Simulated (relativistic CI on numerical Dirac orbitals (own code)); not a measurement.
## No⁴⁺: 6s photoemission

Computed with this model: Dirac-Coulomb-Breit CI, KLI orbitals optimised for each configuration, model QED (radiative potential, 1s self-energy scaled to tabulated hydrogen-like ionisation energies), multiplet model of photoemission in the sudden approximation, unscaled Slater integrals; configurations [Rn] 5f12 → [Xe] 4f14 5d10 5f12 6s 6p6; 300 K; Lorentzian 1.4 eV and Gaussian 0.6 eV FWHM. Energies are those of the free ion, without screening or charge transfer. The energies are binding energies and can lie tens of eV above those of solids. Without intra-shell correlation the exchange splitting of an s hole comes out too large, often by half or more. S is read from ⟨S²⟩ = S(S + 1).

Computed curve for free ion, scaled to 100 at the maximum (points under 2 are left out and the grid is thinned):

Energy (eV), Intensity and a bar:
```
    114.4        2.1 
    114.6        2.2 
    114.8        2.4 
    115.0        2.5 
    115.4        3.0 
    115.6        3.2 
    115.8        3.5 
    116.0        3.8 #
    116.2        4.1 #
    116.4        4.6 #
    116.8        5.6 #
    117.0        6.3 #
    117.2        7.0 ##
    117.4        8.0 ##
    117.6        9.2 ##
    117.8       10.6 ###
    118.0       12.4 ###
    118.4       17.7 #####
    118.6       21.6 ######
    118.8       26.9 ########
    119.0       34.2 ##########
    119.2       43.9 #############
    119.4       56.6 #################
    119.8       85.9 ##########################
    120.0       96.4 #############################
    120.2      100.0 ##############################
    120.4       97.3 #############################
    120.6       91.6 ###########################
    120.8       86.4 ##########################
    121.0       82.4 #########################
    121.4       70.8 #####################
    121.6       61.2 ##################
    121.8       50.7 ###############
    122.0       41.2 ############
    122.2       33.7 ##########
    122.4       28.3 ########
    122.6       24.9 #######
    123.0       22.8 ######
    123.2       23.8 #######
    123.4       25.7 #######
    123.6       27.9 ########
    123.8       29.2 ########
    124.0       28.6 ########
    124.4       22.1 ######
    124.6       18.0 #####
    124.8       14.5 ####
    125.0       11.7 ###
    125.2        9.6 ##
    125.4        8.0 ##
    125.6        6.9 #
    126.0        5.3 #
    126.2        4.8 #
    126.4        4.3 #
    126.6        3.9 #
    126.8        3.6 
    127.0        3.2 
    127.4        2.7 
    127.6        2.4 
    127.8        2.3 
    128.0        2.1
```

The ground state has S = 0.98, and the centroid lies at 121.03 eV.
